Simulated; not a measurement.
Nudged elastic band run: AlClF₂H₄O₂

Input:

```yaml
crystal:
  periodic: [false, false, false]
  atoms:
    - { symbol: Al, position_ang: [0.879108, -0.958811, 0.601714] }
    - { symbol: Cl, position_ang: [2.803454, -0.045733, 0.484565] }
    - { symbol: F, position_ang: [0.82163, -2.609217, 0.69068] }
    - { symbol: F, position_ang: [-0.223444, -0.160152, 1.605685] }
    - { symbol: H, position_ang: [-0.617325, 0.251156, -0.935292] }
    - { symbol: O, position_ang: [0.121113, -0.446297, -1.0786] }
    - { symbol: H, position_ang: [-1.464839, 2.108007, -0.159839] }
    - { symbol: O, position_ang: [-1.669931, 1.159725, -0.186716] }
    - { symbol: H, position_ang: [0.767661, -0.112017, -1.722164] }
    - { symbol: H, position_ang: [-1.417325, 0.813338, 0.699967] }
basis:
  gaussian: { orbitals: "6-31G*" }
hamiltonian:
  xc: b3lyp
neb:
  order_check: false
  images: 9
  f_tol: 0.05
  max_iterations: 38
  final_atoms:
    - { symbol: Al, position_ang: [0.91213455, -1.08124525, 0.69105016] }
    - { symbol: Cl, position_ang: [1.55836143, 0.93744829, 1.12265046] }
    - { symbol: F, position_ang: [1.93989881, -1.97176382, -0.26329309] }
    - { symbol: F, position_ang: [0.19985989, -1.83359459, 1.98252002] }
    - { symbol: H, position_ang: [-0.7922179, 0.17804132, -0.68886941] }
    - { symbol: O, position_ang: [-0.47253709, -0.78561295, -0.59046623] }
    - { symbol: H, position_ang: [-0.25300078, 2.01379994, -0.14578623] }
    - { symbol: O, position_ang: [-1.0609768, 1.7332532, -0.62109475] }
    - { symbol: H, position_ang: [-0.23773801, -1.14134311, -1.46422754] }
    - { symbol: H, position_ang: [-1.7936821, 1.95101596, -0.02248339] }
  initial_path:
    images:
      - { positions_ang: [[0.879108, -0.958811, 0.601714], [2.803454, -0.045733, 0.484565], [0.82163, -2.609217, 0.69068], [-0.223444, -0.160152, 1.605685], [-0.617325, 0.251156, -0.935292], [0.121113, -0.446297, -1.0786], [-1.464839, 2.108007, -0.159839], [-1.669931, 1.159725, -0.186716], [0.767661, -0.112017, -1.722164], [-1.417325, 0.813338, 0.699967]] }
      - { positions_ang: [[0.84571074, -1.0185276, 0.6224517], [2.56771197, 0.19741317, 0.56750316], [1.03660068, -2.55625914, 0.63301251], [-0.26351635, -0.39554961, 1.66116283], [-0.65848859, 0.28910619, -0.91710718], [0.00525955, -0.50947489, -1.07535625], [-1.14674118, 2.01829871, -0.10117507], [-1.53506807, 1.25665986, -0.24139085], [0.60866161, -0.24926681, -1.76069829], [-1.46002836, 0.96759913, 0.61159744]] }
      - { positions_ang: [[0.81231347, -1.07824419, 0.64318939], [2.33196994, 0.44055934, 0.65044133], [1.25157136, -2.50330128, 0.57534503], [-0.30358871, -0.63094723, 1.71664066], [-0.69965218, 0.32705638, -0.89892236], [-0.1105939, -0.57265279, -1.0721125], [-0.82864335, 1.92859042, -0.04251113], [-1.40020514, 1.35359471, -0.2960657], [0.44966223, -0.38651662, -1.79923259], [-1.50273172, 1.12186025, 0.52322787]] }
      - { positions_ang: [[0.77891621, -1.13796079, 0.66392709], [2.09622791, 0.68370551, 0.73337949], [1.46654204, -2.45034341, 0.51767754], [-0.34366106, -0.86634484, 1.7721185], [-0.74081577, 0.36500657, -0.88073755], [-0.22644735, -0.63583068, -1.06886875], [-0.51054553, 1.83888213, 0.0161528], [-1.26534221, 1.45052957, -0.35074055], [0.29066284, -0.52376643, -1.83776688], [-1.54543507, 1.27612138, 0.43485831]] }
      - { positions_ang: [[0.74551894, -1.19767739, 0.68466478], [1.86048588, 0.92685168, 0.81631765], [1.68151272, -2.39738555, 0.46001006], [-0.38373342, -1.10174245, 1.82759633], [-0.78197936, 0.40295676, -0.86255273], [-0.3423008, -0.69900858, -1.065625], [-0.19244771, 1.74917384, 0.07481673], [-1.13047928, 1.54746442, -0.4054154], [0.13166345, -0.66101624, -1.87630117], [-1.58813843, 1.4303825, 0.34648875]] }
      - { positions_ang: [[0.71212168, -1.25739398, 0.70540248], [1.62474386, 1.16999785, 0.89925581], [1.89648339, -2.34442769, 0.40234257], [-0.42380577, -1.33714007, 1.88307416], [-0.82314295, 0.44090695, -0.84436791], [-0.45815425, -0.76218647, -1.06238125], [0.12565011, 1.65946555, 0.13348067], [-0.99561635, 1.64439928, -0.46009025], [-0.02733594, -0.79826605, -1.91483547], [-1.63084179, 1.58464363, 0.25811919]] }
      - { positions_ang: [[0.75212425, -1.22216424, 0.70253201], [1.61146737, 1.12348794, 0.94393474], [1.90516648, -2.26989492, 0.26921544], [-0.29907264, -1.43643097, 1.90296333], [-0.81695794, 0.38833383, -0.81326821], [-0.46103082, -0.76687177, -0.96799825], [0.04991994, 1.73033243, 0.07762729], [-1.00868844, 1.66217006, -0.49229115], [-0.06941635, -0.86688146, -1.82471388], [-1.66340985, 1.65791809, 0.20199867]] }
      - { positions_ang: [[0.79212683, -1.18693449, 0.69966155], [1.59819089, 1.07697803, 0.98861367], [1.91384956, -2.19536214, 0.1360883], [-0.17433951, -1.53572188, 1.9228525], [-0.81077293, 0.3357607, -0.78216851], [-0.46390738, -0.77155706, -0.87361524], [-0.02581024, 1.80119931, 0.02177391], [-1.02176053, 1.67994085, -0.52449205], [-0.11149677, -0.93549687, -1.73459229], [-1.69597791, 1.73119256, 0.14587816]] }
      - { positions_ang: [[0.8321294, -1.15170474, 0.69679109], [1.5849144, 1.03046811, 1.0332926], [1.92253264, -2.12082937, 0.00296117], [-0.04960638, -1.63501278, 1.94274168], [-0.80458792, 0.28318757, -0.75106881], [-0.46678395, -0.77624236, -0.77923224], [-0.10154042, 1.87206619, -0.03407947], [-1.03483262, 1.69771163, -0.55669295], [-0.15357718, -1.00411229, -1.64447071], [-1.72854597, 1.80446703, 0.08975764]] }
      - { positions_ang: [[0.87213198, -1.116475, 0.69392062], [1.57163792, 0.9839582, 1.07797153], [1.93121573, -2.04629659, -0.13016596], [0.07512676, -1.73430368, 1.96263085], [-0.79840291, 0.23061444, -0.71996911], [-0.46966052, -0.78092765, -0.68484923], [-0.1772706, 1.94293307, -0.08993285], [-1.04790471, 1.71548242, -0.58889385], [-0.19565759, -1.0727277, -1.55434912], [-1.76111404, 1.8777415, 0.03363713]] }
      - { positions_ang: [[0.91213455, -1.08124525, 0.69105016], [1.55836143, 0.93744829, 1.12265046], [1.93989881, -1.97176382, -0.26329309], [0.19985989, -1.83359459, 1.98252002], [-0.7922179, 0.17804132, -0.68886941], [-0.47253709, -0.78561295, -0.59046623], [-0.25300078, 2.01379994, -0.14578623], [-1.0609768, 1.7332532, -0.62109475], [-0.23773801, -1.14134311, -1.46422754], [-1.7936821, 1.95101596, -0.02248339]] }
```

Command:

```bash
$ dft run input.yaml --threads 2 --pin off --max-ram 3072MiB --backend cpu --events-out ev --progress --plain --runs-dir out
```

Output, in part (warnings, iteration lines, the closing report on the highest movable image, with atoms numbered from 0):

```
NEB end point (image 0): max|allowed force component| = 2.094e-2 eV/Å (the criterion of neb.relax_end_points is 1.000e-2)
NEB end point (image 10): max|allowed force component| = 1.309e-2 eV/Å (the criterion of neb.relax_end_points is 1.000e-2)
NEB iter   1: max|band force component| = 8.759e0 eV/Å  barrier→ = 2.2191 eV  barrier← = 2.1168 eV  Δτ_max = 0.2000 Å  (287 SCF iters)
NEB iter   2: max|band force component| = 4.089e0 eV/Å  barrier→ = 1.0102 eV  barrier← = 0.9078 eV  Δτ_max = 0.2000 Å  (252 SCF iters)
NEB iter   3: max|band force component| = 3.515e0 eV/Å  barrier→ = 0.9344 eV  barrier← = 0.8320 eV  Δτ_max = 0.1975 Å  (254 SCF iters)
NEB iter   4: max|band force component| = 1.632e0 eV/Å  barrier→ = 0.4868 eV  barrier← = 0.3844 eV  Δτ_max = 0.2000 Å  (249 SCF iters)
NEB iter   5: max|band force component| = 1.011e0 eV/Å  barrier→ = 0.3216 eV  barrier← = 0.2193 eV  Δτ_max = 0.1799 Å  (250 SCF iters)
NEB iter   6: max|band force component| = 9.653e-1 eV/Å  barrier→ = 0.2207 eV  barrier← = 0.1184 eV  Δτ_max = 0.2000 Å  (248 SCF iters)
NEB iter   7: max|band force component| = 5.519e0 eV/Å  barrier→ = 0.5185 eV  barrier← = 0.4161 eV  Δτ_max = 0.0989 Å  (241 SCF iters)
NEB iter   8: max|band force component| = 6.849e-1 eV/Å  barrier→ = 0.1503 eV  barrier← = 0.0479 eV  Δτ_max = 0.1324 Å  (241 SCF iters)
NEB iter   9: max|band force component| = 1.496e-1 eV/Å  barrier→ = 0.1276 eV  barrier← = 0.0252 eV  CI = image 6  Δτ_max = 0.0912 Å  (237 SCF iters)
NEB iter  10: max|band force component| = 3.810e-1 eV/Å  barrier→ = 0.1255 eV  barrier← = 0.0232 eV  CI = image 6  Δτ_max = 0.0459 Å  (238 SCF iters)
NEB iter  11: max|band force component| = 1.662e-1 eV/Å  barrier→ = 0.1254 eV  barrier← = 0.0230 eV  CI = image 6  Δτ_max = 0.0460 Å  (213 SCF iters)
NEB iter  12: max|band force component| = 1.198e-1 eV/Å  barrier→ = 0.1253 eV  barrier← = 0.0229 eV  CI = image 6  Δτ_max = 0.0227 Å  (216 SCF iters)
NEB iter  13: max|band force component| = 4.216e-2 eV/Å  barrier→ = 0.1253 eV  barrier← = 0.0229 eV  CI = image 6  Δτ_max = 0.0000 Å  (438 SCF iters)
Total energy: -28719.75061518 eV, -1055.4313681619 hartree
Atom 0 at     0.778621    -1.029318     0.634335 Å, force     0.008755     0.003021     0.000408 eV/Å
Atom 1 at     1.913300     0.807583     0.730374 Å, force    -0.002841    -0.000343    -0.002721 eV/Å
Atom 2 at     1.657475    -2.387240     0.284349 Å, force    -0.000141    -0.003395    -0.002417 eV/Å
Atom 3 at    -0.417148    -1.085543     1.783442 Å, force    -0.007526     0.001358     0.003557 eV/Å
Atom 4 at    -0.701738     0.174550    -0.872931 Å, force    -0.002496     0.002333     0.004949 eV/Å
Atom 5 at    -0.254873    -0.737501    -0.949588 Å, force     0.002348     0.005025    -0.004590 eV/Å
Atom 6 at    -0.314878     1.953622     0.060019 Å, force    -0.008248    -0.005184    -0.003322 eV/Å
Atom 7 at    -1.148041     1.612285    -0.320049 Å, force     0.008877     0.002820     0.003514 eV/Å
Atom 8 at     0.220196    -0.789660    -1.795541 Å, force     0.000981    -0.004023     0.000894 eV/Å
Atom 9 at    -1.732813     1.481220     0.445589 Å, force     0.000291    -0.001612    -0.000271 eV/Å
Dipole moment:    -0.580607     0.507235    -0.622374 e Å
```

The forces met the threshold. A vibrational analysis at the climbing image gives one clearly imaginary mode, 49i cm⁻¹: a first-order saddle point.

Final band:

| image | path coordinate (Å) | energy (kJ/mol) |
| --- | --- | --- |
| 0 | 0.00 | 0.0 |
| 1 | 0.49 | 0.5 |
| 2 | 0.99 | 1.8 |
| 3 | 1.48 | 3.7 |
| 4 | 1.97 | 6.8 |
| 5 | 2.46 | 10.7 |
| 6 | 2.96 | 12.1 |
| 7 | 3.39 | 11.7 |
| 8 | 3.83 | 10.9 |
| 9 | 4.27 | 10.2 |
| 10 | 4.70 | 9.9 |

The run took 7.3 min on 2 threads of Arm Neoverse V1 (shared host), peak memory 0.24 GiB.
